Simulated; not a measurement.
Input (B3LYP-D3(BJ)/def2-TZVP):

Input:
```yaml
crystal:
  periodic: [false, false, false]
  atoms:
    - {symbol: B, position_ang: [-0.80953461, 0.63653466, -1.11672204]}
    - {symbol: O, position_ang: [-0.53337405, 1.96334539, -0.84866230]}
    - {symbol: H, position_ang: [0.05058248, 2.10885329, -0.08732984]}
    - {symbol: Se, position_ang: [0.21466719, -0.62660416, 0.32960015]}
    - {symbol: H, position_ang: [0.96539856, 0.30625160, 1.25383317]}
basis:
  gaussian:
    orbitals: def2-TZVP
hamiltonian:
  xc: b3lyp
  dispersion: d3bj
total_charge: -1
phonons: {temperatures: {t_min: 298.15, t_max: 298.15, t_step: 100}}
```

Output:

```
WARN dft: RAYON_NUM_THREADS=1 ignored (pool sized by the plan → 1); use --threads N
Functional definition: B3LYP
integrals: 0.04 GiB planned
817 factors; their error is unknown
mean field: 0.39 GiB planned
mean field evaluation 1: about -68107.2477 eV, gradient 2.0e1 eV
mean field evaluation 2: about -68106.6721 eV, gradient 2.5e1 eV
mean field evaluation 4: about -68108.0290 eV, gradient 8.5e-1 eV
mean field evaluation 8: about -68108.0321 eV, gradient 2.8e-2 eV
mean field evaluation 16: about -68108.3649 eV, gradient 1.8e-4 eV
mean field -68108.36492517 eV, -2502.9362454922 hartree, gradient 4.6e-5 eV, S^2 0.000000; 0 other end points of the search recorded, 0 dependent functions left out
the calculation of the forces begins
reference -68108.36513968 eV, -2502.9362533751 hartree; 25, 25 occupied and 97, 97 virtual orbitals, 817 factors
these checks for a lower state are left out or cut short: stability, starts, cluster_reference, orbital_swaps, neighbouring_geometries, increment
integrals: 0.04 GiB planned
817 factors; their error is unknown
mean field: 0.39 GiB planned
mean field -68108.36488123 eV, -2502.9362438774 hartree, gradient 2.9e-6 eV, S^2 0.000000; 0 other end points of the search recorded, 0 dependent functions left out
the calculation of the forces begins
reference -68108.36509572 eV, -2502.9362517596 hartree; 25, 25 occupied and 97, 97 virtual orbitals, 817 factors
these checks for a lower state are left out or cut short: stability, starts, cluster_reference, orbital_swaps, neighbouring_geometries, increment
integrals: 0.04 GiB planned
817 factors; their error is unknown
mean field: 0.39 GiB planned
mean field evaluation 32: about -68108.3649 eV, gradient 4.1e-3 eV
mean field -68108.36490965 eV, -2502.9362449219 hartree, gradient 2.8e-6 eV, S^2 0.000000; 0 other end points of the search recorded, 0 dependent functions left out
the calculation of the forces begins
reference -68108.36512417 eV, -2502.9362528053 hartree; 25, 25 occupied and 97, 97 virtual orbitals, 817 factors
these checks for a lower state are left out or cut short: stability, starts, cluster_reference, orbital_swaps, neighbouring_geometries, increment
integrals: 0.04 GiB planned
817 factors; their error is unknown
mean field: 0.39 GiB planned
mean field -68108.36487665 eV, -2502.9362437092 hartree, gradient 2.8e-6 eV, S^2 0.000000; 0 other end points of the search recorded, 0 dependent functions left out
the calculation of the forces begins
reference -68108.36509121 eV, -2502.9362515941 hartree; 25, 25 occupied and 97, 97 virtual orbitals, 817 factors
these checks for a lower state are left out or cut short: stability, starts, cluster_reference, orbital_swaps, neighbouring_geometries, increment
integrals: 0.04 GiB planned
817 factors; their error is unknown
mean field: 0.39 GiB planned
mean field -68108.36488321 eV, -2502.9362439501 hartree, gradient 2.8e-6 eV, S^2 0.000000; 0 other end points of the search recorded, 0 dependent functions left out
the calculation of the forces begins
reference -68108.36509765 eV, -2502.9362518308 hartree; 25, 25 occupied and 97, 97 virtual orbitals, 817 factors
these checks for a lower state are left out or cut short: stability, starts, cluster_reference, orbital_swaps, neighbouring_geometries, increment
integrals: 0.04 GiB planned
817 factors; their error is unknown
mean field: 0.39 GiB planned
mean field -68108.36475008 eV, -2502.9362390578 hartree, gradient 2.8e-6 eV, S^2 0.000000; 0 other end points of the search recorded, 0 dependent functions left out
the calculation of the forces begins
reference -68108.36496449 eV, -2502.9362469373 hartree; 25, 25 occupied and 97, 97 virtual orbitals, 817 factors
these checks for a lower state are left out or cut short: stability, starts, cluster_reference, orbital_swaps, neighbouring_geometries, increment
integrals: 0.04 GiB planned
817 factors; their error is unknown
mean field: 0.39 GiB planned
mean field evaluation 64: about -68108.3648 eV, gradient 2.8e-6 eV
mean field -68108.36479004 eV, -2502.9362405260 hartree, gradient 2.8e-6 eV, S^2 0.000000; 0 other end points of the search recorded, 0 dependent functions left out
the calculation of the forces begins
reference -68108.36500462 eV, -2502.9362484120 hartree; 25, 25 occupied and 97, 97 virtual orbitals, 817 factors
these checks for a lower state are left out or cut short: stability, starts, cluster_reference, orbital_swaps, neighbouring_geometries, increment
integrals: 0.04 GiB planned
817 factors; their error is unknown
mean field: 0.39 GiB planned
mean field -68108.36489364 eV, -2502.9362443335 hartree, gradient 2.9e-6 eV, S^2 0.000000; 0 other end points of the search recorded, 0 dependent functions left out
the calculation of the forces begins
reference -68108.36510806 eV, -2502.9362522132 hartree; 25, 25 occupied and 97, 97 virtual orbitals, 817 factors
these checks for a lower state are left out or cut short: stability, starts, cluster_reference, orbital_swaps, neighbouring_geometries, increment
integrals: 0.04 GiB planned
817 factors; their error is unknown
mean field: 0.39 GiB planned
mean field -68108.36484902 eV, -2502.9362426938 hartree, gradient 2.8e-6 eV, S^2 0.000000; 0 other end points of the search recorded, 0 dependent functions left out
the calculation of the forces begins
reference -68108.36506361 eV, -2502.9362505797 hartree; 25, 25 occupied and 97, 97 virtual orbitals, 817 factors
these checks for a lower state are left out or cut short: stability, starts, cluster_reference, orbital_swaps, neighbouring_geometries, increment
integrals: 0.04 GiB planned
817 factors; their error is unknown
mean field: 0.39 GiB planned
mean field -68108.36478300 eV, -2502.9362402674 hartree, gradient 2.8e-6 eV, S^2 0.000000; 0 other end points of the search recorded, 0 dependent functions left out
the calculation of the forces begins
reference -68108.36499759 eV, -2502.9362481534 hartree; 25, 25 occupied and 97, 97 virtual orbitals, 817 factors
these checks for a lower state are left out or cut short: stability, starts, cluster_reference, orbital_swaps, neighbouring_geometries, increment
integrals: 0.04 GiB planned
817 factors; their error is unknown
mean field: 0.39 GiB planned
mean field -68108.36478888 eV, -2502.9362404835 hartree, gradient 2.8e-6 eV, S^2 0.000000; 0 other end points of the search recorded, 0 dependent functions left out
the calculation of the forces begins
reference -68108.36500329 eV, -2502.9362483630 hartree; 25, 25 occupied and 97, 97 virtual orbitals, 817 factors
these checks for a lower state are left out or cut short: stability, starts, cluster_reference, orbital_swaps, neighbouring_geometries, increment
integrals: 0.04 GiB planned
817 factors; their error is unknown
mean field: 0.39 GiB planned
mean field evaluation 96: about -68108.0309 eV, gradient 3.9e-1 eV
mean field -68108.36493115 eV, -2502.9362457118 hartree, gradient 2.8e-6 eV, S^2 0.000000; 0 other end points of the search recorded, 0 dependent functions left out
the calculation of the forces begins
reference -68108.36514568 eV, -2502.9362535958 hartree; 25, 25 occupied and 97, 97 virtual orbitals, 817 factors
these checks for a lower state are left out or cut short: stability, starts, cluster_reference, orbital_swaps, neighbouring_geometries, increment
integrals: 0.04 GiB planned
817 factors; their error is unknown
mean field: 0.39 GiB planned
mean field -68108.36490293 eV, -2502.9362446749 hartree, gradient 2.8e-6 eV, S^2 0.000000; 0 other end points of the search recorded, 0 dependent functions left out
the calculation of the forces begins
reference -68108.36511741 eV, -2502.9362525567 hartree; 25, 25 occupied and 97, 97 virtual orbitals, 817 factors
these checks for a lower state are left out or cut short: stability, starts, cluster_reference, orbital_swaps, neighbouring_geometries, increment
integrals: 0.04 GiB planned
817 factors; their error is unknown
mean field: 0.39 GiB planned
mean field -68108.36491296 eV, -2502.9362450436 hartree, gradient 2.8e-6 eV, S^2 0.000000; 0 other end points of the search recorded, 0 dependent functions left out
the calculation of the forces begins
reference -68108.36512746 eV, -2502.9362529262 hartree; 25, 25 occupied and 97, 97 virtual orbitals, 817 factors
these checks for a lower state are left out or cut short: stability, starts, cluster_reference, orbital_swaps, neighbouring_geometries, increment
integrals: 0.04 GiB planned
817 factors; their error is unknown
mean field: 0.39 GiB planned
mean field -68108.36488640 eV, -2502.9362440675 hartree, gradient 2.8e-6 eV, S^2 0.000000; 0 other end points of the search recorded, 0 dependent functions left out
the calculation of the forces begins
reference -68108.36510091 eV, -2502.9362519505 hartree; 25, 25 occupied and 97, 97 virtual orbitals, 817 factors
these checks for a lower state are left out or cut short: stability, starts, cluster_reference, orbital_swaps, neighbouring_geometries, increment
integrals: 0.04 GiB planned
817 factors; their error is unknown
mean field: 0.39 GiB planned
mean field evaluation 128: about -68108.3647 eV, gradient 3.8e-1 eV
mean field -68108.36487708 eV, -2502.9362437247 hartree, gradient 2.8e-6 eV, S^2 0.000000; 0 other end points of the search recorded, 0 dependent functions left out
the calculation of the forces begins
reference -68108.36509157 eV, -2502.9362516071 hartree; 25, 25 occupied and 97, 97 virtual orbitals, 817 factors
these checks for a lower state are left out or cut short: stability, starts, cluster_reference, orbital_swaps, neighbouring_geometries, increment
integrals: 0.04 GiB planned
817 factors; their error is unknown
mean field: 0.39 GiB planned
mean field -68108.36492972 eV, -2502.9362456592 hartree, gradient 2.8e-6 eV, S^2 0.000000; 0 other end points of the search recorded, 0 dependent functions left out
the calculation of the forces begins
reference -68108.36514423 eV, -2502.9362535425 hartree; 25, 25 occupied and 97, 97 virtual orbitals, 817 factors
these checks for a lower state are left out or cut short: stability, starts, cluster_reference, orbital_swaps, neighbouring_geometries, increment
integrals: 0.04 GiB planned
817 factors; their error is unknown
mean field: 0.39 GiB planned
mean field -68108.36491910 eV, -2502.9362452692 hartree, gradient 2.8e-6 eV, S^2 0.000000; 0 other end points of the search recorded, 0 dependent functions left out
the calculation of the forces begins
reference -68108.36513363 eV, -2502.9362531527 hartree; 25, 25 occupied and 97, 97 virtual orbitals, 817 factors
these checks for a lower state are left out or cut short: stability, starts, cluster_reference, orbital_swaps, neighbouring_geometries, increment
integrals: 0.04 GiB planned
817 factors; their error is unknown
mean field: 0.39 GiB planned
mean field -68108.36487151 eV, -2502.9362435202 hartree, gradient 2.8e-6 eV, S^2 0.000000; 0 other end points of the search recorded, 0 dependent functions left out
the calculation of the forces begins
reference -68108.36508599 eV, -2502.9362514022 hartree; 25, 25 occupied and 97, 97 virtual orbitals, 817 factors
these checks for a lower state are left out or cut short: stability, starts, cluster_reference, orbital_swaps, neighbouring_geometries, increment
integrals: 0.04 GiB planned
817 factors; their error is unknown
mean field: 0.39 GiB planned
mean field evaluation 160: about -68108.3649 eV, gradient 4.2e-3 eV
mean field -68108.36490741 eV, -2502.9362448393 hartree, gradient 2.8e-6 eV, S^2 0.000000; 0 other end points of the search recorded, 0 dependent functions left out
the calculation of the forces begins
reference -68108.36512192 eV, -2502.9362527224 hartree; 25, 25 occupied and 97, 97 virtual orbitals, 817 factors
these checks for a lower state are left out or cut short: stability, starts, cluster_reference, orbital_swaps, neighbouring_geometries, increment
integrals: 0.04 GiB planned
817 factors; their error is unknown
mean field: 0.39 GiB planned
mean field -68108.36492102 eV, -2502.9362453397 hartree, gradient 2.8e-6 eV, S^2 0.000000; 0 other end points of the search recorded, 0 dependent functions left out
the calculation of the forces begins
reference -68108.36513552 eV, -2502.9362532222 hartree; 25, 25 occupied and 97, 97 virtual orbitals, 817 factors
Total energy: -68108.52925287 eV, -2502.9422844238 hartree
Atom 0 at    -0.809535     0.636535    -1.116722 Å, force    -0.000528    -0.001466    -0.000590 eV/Å
Atom 1 at    -0.533374     1.963345    -0.848662 Å, force    -0.000203     0.001844    -0.000403 eV/Å
Atom 2 at     0.050582     2.108853    -0.087330 Å, force     0.000441    -0.000145     0.000594 eV/Å
Atom 3 at     0.214667    -0.626604     0.329600 Å, force     0.000202    -0.000168     0.000279 eV/Å
Atom 4 at     0.965399     0.306252     1.253833 Å, force     0.000087    -0.000065     0.000120 eV/Å
Dipole moment:     0.646653     0.071987     0.849591 e Å
Vibrations: 167.04 264.63 305.13 505.35 542.72 1020.02 1140.10 2067.12 3608.88 cm⁻¹, zero-point energy 0.596425 eV
```
